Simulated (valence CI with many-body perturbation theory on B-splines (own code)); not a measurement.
## E1 line list for Ac LVII

Level of theory: relativistic CI+MBPT: five valence electrons over a frozen Dirac-Fock core [Ar] 3d10, a basis of 11 s, 11 p, 10 d, 8 f, 5 g, 2 h functions for each j, with the one-electron correlation potential Σ1 (screened to all orders), the two-electron term Σ2, the three-electron term Σ3, Breit, model QED; selected single and double excitations, second order for the rest, scaled by the run's own slope (own B-spline code, finite nucleus).

No measured spectrum was set against this ion. As an estimate, large intervals hold to a few tenths of a per cent, small ones and those within an open d or f shell to about a per cent. Among the levels kept, up to 2100 cm⁻¹ of a level comes from second order outside the variational space, and about a tenth of that is noise between levels of different J, which matters for small intervals.

Lines 151 to 200 of 585 in falling wavelength, among levels below 71.315 Ry, chosen from the strongest by gf and those to the six lowest levels. Wavelengths and rates use the calculated energies. Electric multipoles are in the length gauge, E1 and E2 with the static RPA response of the core. Weak lines are less certain than strong ones. Lines between different terms over intervals too small for the method are left out, as are lines whose strength nearly cancels. Where a level lies close to another of its J and parity, the split of strength between their lines is uncertain. The highest levels of a list are the least certain.

Levels are named by their leading jj configuration (3d3/2^4 stands for four electrons in 3d with j = 3/2), which in mixed levels can hold well under half, so a name can repeat and another be missing. Letters in brackets count levels of one name in rising energy.

```tsv
λ vac (Å)	Upper	Lower	A (s⁻¹)	S (a.u.)
48.01	(4s 4p1/2^2 4d5/2^2) J=5/2	(4s 4p1/2^2 4p3/2 4d5/2) J=3/2 [b]	4.15e+11	1.36e-01
48.00	(4s 4p1/2^2 4p3/2 4f7/2) J=11/2	(4s 4p1/2^2 4p3/2 4d5/2) J=9/2	3.65e+11	2.39e-01
47.86	(4s 4p1/2^2 4d3/2 4d5/2) J=3/2 [b]	(4s 4p1/2^2 4p3/2 4d3/2) J=1/2 [b]	7.79e+10	1.69e-02
47.83	(4s^2 4p1/2 4p3/2 4f7/2) J=9/2 [a]	(4s^2 4p1/2 4p3/2 4d5/2) J=7/2 [a]	4.26e+11	2.30e-01
47.61	(4s^2 4p1/2 4p3/2 4f7/2) J=5/2 [b]	(4s^2 4p1/2 4p3/2 4d5/2) J=5/2 [a]	2.87e+11	9.18e-02
47.59	(4s 4p1/2^2 4p3/2 4f7/2) J=9/2 [b]	(4s 4p1/2^2 4p3/2 4d5/2) J=7/2 [a]	2.53e+11	1.34e-01
47.54	(4s^2 4p3/2^2 4d5/2) J=1/2	(4s^2 4p3/2^3) J=3/2	2.42e+11	2.56e-02
47.44	(4s 4p1/2^2 4d5/2^2) J=3/2	(4s 4p1/2^2 4p3/2 4d5/2) J=5/2 [b]	1.43e+11	3.01e-02
47.35	(4s 4p1/2^2 4p3/2 4f7/2) J=9/2 [a]	(4s 4p1/2^2 4p3/2 4d5/2) J=9/2	1.66e+11	8.68e-02
47.27	(4s^2 4p1/2 4p3/2 4d5/2) J=3/2 [a]	(4s^2 4p1/2 4p3/2^2) J=5/2	4.32e+10	9.02e-03
47.25	(4s 4p1/2^2 4p3/2 4f7/2) J=5/2 [b]	(4s 4p1/2^2 4p3/2 4d5/2) J=3/2 [a]	1.15e+11	3.61e-02
47.24	(4s 4p1/2 4p3/2^2 4d5/2) J=3/2 [a]	(4s 4p1/2 4p3/2^3) J=5/2	1.57e+11	3.28e-02
47.21	(4s^2 4p1/2 4d3/2 4d5/2) J=7/2 [a]	(4s^2 4p1/2 4p3/2 4d3/2) J=7/2	1.29e+11	5.37e-02
47.21	(4s^2 4p1/2 4d5/2^2) J=3/2	(4s^2 4p1/2 4p3/2 4d5/2) J=1/2	5.24e+11	1.09e-01
47.20	(4s 4p1/2^2 4d5/2^2) J=9/2	(4s 4p1/2^2 4p3/2 4d5/2) J=7/2 [b]	4.60e+11	2.39e-01
47.14	(4s 4p1/2^2 4d3/2 4d5/2) J=7/2 [a]	(4s 4p1/2^2 4p3/2 4d3/2) J=7/2	6.59e+10	2.73e-02
47.13	(4s 4p1/2 4p3/2^2 4d5/2) J=1/2 [a]	(4s 4p1/2 4p3/2^3) J=3/2 [a]	2.29e+11	2.37e-02
47.09	(4s 4p1/2^2 4d5/2^2) J=7/2	(4s 4p1/2^2 4p3/2 4d5/2) J=5/2 [b]	1.12e+12	4.61e-01
47.02	(4s^2 4p1/2 4p3/2 4f7/2) J=3/2	(4s^2 4p1/2 4p3/2 4d5/2) J=3/2 [a]	3.12e+11	6.41e-02
46.88	(4s^2 4p1/2 4p3/2 4f5/2) J=7/2 [b]	(4s^2 4p1/2 4p3/2 4d5/2) J=7/2 [a]	1.23e+11	5.00e-02
46.88	(4s 4p1/2^2 4d5/2^2) J=3/2	(4s 4p1/2^2 4p3/2 4d5/2) J=3/2 [b]	2.74e+11	5.58e-02
46.86	(4s^2 4p1/2 4d5/2^2) J=3/2	(4s^2 4p1/2 4p3/2 4d5/2) J=3/2 [b]	9.86e+10	2.00e-02
46.86	(4s 4p1/2 4p3/2^2 4d5/2) J=7/2 [b]	(4s 4p1/2 4p3/2^3) J=5/2	5.85e+10	2.38e-02
46.85	(4s^2 4p1/2 4d5/2^2) J=5/2	(4s^2 4p1/2 4p3/2 4d5/2) J=3/2 [b]	5.17e+11	1.58e-01
46.84	(4s^2 4p1/2 4p3/2 4f7/2) J=9/2 [b]	(4s^2 4p1/2 4p3/2 4d5/2) J=7/2 [a]	5.22e+10	2.65e-02
46.81	(4s^2 4p1/2 4p3/2 4d5/2) J=5/2 [a]	(4s^2 4p1/2 4p3/2^2) J=5/2	2.64e+11	8.02e-02
46.74	(4s 4p1/2^2 4d3/2 4d5/2) J=1/2	(4s 4p1/2^2 4p3/2 4d3/2) J=1/2 [b]	4.09e+11	4.12e-02
46.64	(4s 4p1/2^2 4p3/2 4f7/2) J=7/2 [b]	(4s 4p1/2^2 4p3/2 4d5/2) J=5/2 [a]	6.29e+10	2.52e-02
46.63	(4s 4p1/2^2 4d3/2 4d5/2) J=5/2 [b]	(4s 4p1/2^2 4p3/2 4d3/2) J=3/2 [b]	1.96e+11	5.88e-02
46.57	(4s^2 4p1/2 4d3/2 4d5/2) J=7/2 [b]	(4s^2 4p1/2 4p3/2 4d3/2) J=5/2 [b]	7.06e+10	2.82e-02
46.55	(4s^2 4p1/2 4d3/2 4d5/2) J=9/2	(4s^2 4p1/2 4p3/2 4d3/2) J=7/2	1.88e+11	9.34e-02
46.54	(4s^2 4p1/2 4d3/2 4f5/2) J=3/2	(4s^2 4p1/2 4d3/2^2) J=3/2	9.77e+10	1.94e-02
46.54	(4s^2 4p1/2 4p3/2 4f5/2) J=5/2 [b]	(4s^2 4p1/2 4p3/2 4d3/2) J=3/2 [b]	1.29e+11	3.85e-02
46.47	(4s^2 4p1/2 4p3/2 4f5/2) J=5/2 [a]	(4s^2 4p1/2 4p3/2 4d3/2) J=5/2 [b]	8.23e+10	2.45e-02
46.38	(4s^2 4p1/2 4d5/2^2) J=9/2	(4s^2 4p1/2 4p3/2 4d5/2) J=7/2 [b]	1.20e+12	5.89e-01
46.38	(4s 4p1/2^2 4d3/2 4d5/2) J=3/2 [b]	(4s 4p1/2^2 4p3/2 4d3/2) J=3/2 [b]	2.40e+11	4.72e-02
46.38	(4s^2 4p1/2 4d5/2^2) J=7/2	(4s^2 4p1/2 4p3/2 4d5/2) J=7/2 [b]	7.85e+10	3.09e-02
46.29	(4s 4p1/2^2 4d5/2^2) J=3/2	(4s 4p1/2^2 4p3/2 4d5/2) J=1/2	4.38e+11	8.58e-02
46.26	(4s^2 4p1/2 4d5/2^2) J=5/2	(4s^2 4p1/2 4p3/2 4d5/2) J=7/2 [b]	1.68e+11	4.93e-02
46.14	(4s^2 4p1/2 4d5/2^2) J=7/2	(4s^2 4p1/2 4p3/2 4d5/2) J=5/2 [b]	1.38e+12	5.35e-01
46.12	(4s 4p1/2^2 4d3/2 4d5/2) J=9/2	(4s 4p1/2^2 4p3/2 4d3/2) J=7/2	1.44e+11	7.00e-02
46.09	(4s^2 4p1/2 4p3/2 4f5/2) J=5/2 [b]	(4s^2 4p1/2 4p3/2 4d3/2) J=5/2 [b]	6.02e+10	1.75e-02
46.06	(4s 4p1/2^2 4d5/2^2) J=1/2	(4s 4p1/2^2 4p3/2 4d5/2) J=3/2 [b]	6.83e+11	6.59e-02
46.05	(4s^2 4p1/2 4p3/2 4d5/2) J=3/2 [a]	(4s^2 4p1/2 4p3/2^2) J=3/2	3.62e+11	6.99e-02
46.03	(4s^2 4p1/2 4d5/2^2) J=3/2	(4s^2 4p1/2 4p3/2 4d5/2) J=5/2 [b]	1.10e+11	2.11e-02
46.00	(4s 4p1/2 4p3/2^2 4d5/2) J=5/2 [a]	(4s 4p1/2 4p3/2^3) J=3/2 [a]	6.20e+10	1.79e-02
45.95	(4s 4p1/2^2 4p3/2 4d5/2) J=5/2 [a]	(4s 4p1/2^2 4p3/2^2) J=5/2	4.02e+11	1.15e-01
45.94	(4s^2 4p1/2 4d3/2 4d5/2) J=7/2 [a]	(4s^2 4p1/2 4p3/2 4d3/2) J=5/2 [a]	2.37e+11	9.08e-02
45.92	(4s 4p1/2^2 4d3/2 4d5/2) J=7/2 [a]	(4s 4p1/2^2 4p3/2 4d3/2) J=5/2 [a]	2.51e+11	9.59e-02
45.88	(4s 4p1/2^2 4p3/2 4f7/2) J=5/2 [b]	(4s 4p1/2^2 4p3/2 4d5/2) J=5/2 [a]	2.64e+11	7.56e-02
```

The calculation behind this took 9.5 min of wall time on one thread of Arm Neoverse N1. The host was shared with other jobs.
